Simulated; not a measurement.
Energy difference R1 → P1, each structure at its B3LYP-D3(BJ)/def2-TZVP stationary point, reached from a drawn start; harmonic modes at that level show minima.
R1, H6INSi (SMILES N.[SiH3]I) (charge 0, multiplicity 1):
```
atom    x (Å)    y (Å)    z (Å)
----  -------  -------  -------
Si     0.6287   0.6741   0.5920
I      2.0783   2.2286   1.9573
H      1.5860   0.1225  -0.3784
H     -0.3797   1.5900   0.0380
H      0.1382  -0.2708   1.6065
N     -0.8555  -0.9173  -0.8056
H     -0.8612  -0.6475  -1.7833
H     -0.5202  -1.8730  -0.7504
H     -1.8148  -0.9067  -0.4762
```
P1, H6INSi (SMILES I.N[SiH3]) (charge 0, multiplicity 1):
```xyz
9

Si     1.0348     0.4987     0.3130
I     -3.2469    -0.0804     0.6248
H      2.4651     0.4290    -0.0762
H      0.5425     1.8729     0.0905
H      0.9017     0.0998     1.7284
N     -0.0013    -0.5673    -0.6137
H     -0.1164    -0.3655    -1.5986
H      0.1262    -1.5637    -0.4915
H     -1.7056    -0.3235     0.0233
```

P less R. No zero-point or thermal terms; no spin–orbit coupling. One arrangement of each flexible species, with no search for the lowest. No counterpoise correction.

Correlated levels freeze the cores. In cc and def2 sets filled d and f shells under p-block atoms count as core.

Codes used: the program with Gaussian orbitals. No computed number here is a measurement. Elements past Kr take the def2 small-core potentials, without spin–orbit coupling.

Total energies in hartree:

| structure | PBE/def2-TZVPPD | B3LYP/def2-TZVPPD | CCSD(T)/def2-QZVPPD |
|---|---|---|---|
| R1 | -645.391371 | -645.758628 | -644.244662 |
| P1 | -645.373499 | -645.743058 | -644.226744 |

### Question
Work out the reaction energy at each level in meV (1 hartree = 27211.38625 meV), and say how far PBE/def2-TZVPPD lies from CCSD(T)/def2-QZVPPD.

### Answer
- PBE/def2-TZVPPD: (-645.373499) − (-645.391371) = 0.017872 hartree = 486.3 meV
- B3LYP/def2-TZVPPD: (-645.743058) − (-645.758628) = 0.015570 hartree = 423.7 meV
- CCSD(T)/def2-QZVPPD: (-644.226744) − (-644.244662) = 0.017918 hartree = 487.6 meV
PBE/def2-TZVPPD less CCSD(T)/def2-QZVPPD: -1.3 meV. CCSD(T)/def2-QZVPPD is the level counted from, the highest shown, and no exact or measured value.
